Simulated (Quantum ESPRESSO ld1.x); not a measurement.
Fm90+, configuration 1s1.5 2s2 2p6 3d0.5 (fractional occupations, a model configuration). All-electron calculation, Dirac Kohn-Sham, LDA (Slater exchange, Perdew-Zunger correlation), spin-unpolarised, spherical densities, point nucleus; open shells are shared between the two j in proportion to 2j + 1. Program: ld1.x of Quantum ESPRESSO 7.5.

Unscreened Slater integrals over Kohn-Sham orbitals (cm^-1). Large and small components are both included. Empty in this configuration: 4d3/2, 4d5/2, 4f5/2, 4f7/2.

F0(4f7/2,4f7/2): 1013600
F2(4f7/2,4f7/2): 565480
F4(4f7/2,4f7/2): 377150
F6(4f7/2,4f7/2): 278790
F0(4f7/2,4f5/2): 1021300
F2(4f7/2,4f5/2): 567860
F4(4f7/2,4f5/2): 378240
G2(4f7/2,4f5/2): 554000
G4(4f7/2,4f5/2): 369370
G6(4f7/2,4f5/2): 272990
F0(4f7/2,4d5/2): 924810
F2(4f7/2,4d5/2): 446240
F4(4f7/2,4d5/2): 283730
G1(4f7/2,4d5/2): 361600
G3(4f7/2,4d5/2): 274440
G5(4f7/2,4d5/2): 209610
F0(4f7/2,4d3/2): 939120
F2(4f7/2,4d3/2): 456630
G3(4f7/2,4d3/2): 286860
G5(4f7/2,4d3/2): 217660
F0(4f7/2,3d5/2): 1204000
F2(4f7/2,3d5/2): 499840
F4(4f7/2,3d5/2): 293880
G1(4f7/2,3d5/2): 513690
G3(4f7/2,3d5/2): 311560
G5(4f7/2,3d5/2): 218380
F0(4f5/2,4f5/2): 1029300
F2(4f5/2,4f5/2): 570670
F4(4f5/2,4f5/2): 379690
F0(4f5/2,4d5/2): 930780
F2(4f5/2,4d5/2): 444760
F4(4f5/2,4d5/2): 281180
G1(4f5/2,4d5/2): 352820
G3(4f5/2,4d5/2): 267610
G5(4f5/2,4d5/2): 204330
F0(4f5/2,4d3/2): 945410
F2(4f5/2,4d3/2): 455360
G1(4f5/2,4d3/2): 383350
G3(4f5/2,4d3/2): 286900
F0(4f5/2,3d5/2): 1221600
F2(4f5/2,3d5/2): 514650
F4(4f5/2,3d5/2): 304710
G1(4f5/2,3d5/2): 509910
G3(4f5/2,3d5/2): 309150
G5(4f5/2,3d5/2): 216650
F0(4d5/2,4d5/2): 878010
F2(4d5/2,4d5/2): 438800
F4(4d5/2,4d5/2): 299570
F0(4d5/2,4d3/2): 889850
F2(4d5/2,4d3/2): 442540
G2(4d5/2,4d3/2): 435250
G4(4d5/2,4d3/2): 297540
F0(4d5/2,3d5/2): 1100700
F2(4d5/2,3d5/2): 369990
F4(4d5/2,3d5/2): 194590
G0(4d5/2,3d5/2): 111450
G2(4d5/2,3d5/2): 150340
G4(4d5/2,3d5/2): 121580
F0(4d3/2,4d3/2): 902510
F2(4d3/2,4d3/2): 447720
F0(4d3/2,3d5/2): 1124400
F2(4d3/2,3d5/2): 379800
G2(4d3/2,3d5/2): 145160
G4(4d3/2,3d5/2): 118510
F0(3d5/2,3d5/2): 1778100
F2(3d5/2,3d5/2): 929810
F4(3d5/2,3d5/2): 604220

Timing: the run behind this needed 1.2 s on one thread (processor not recorded).
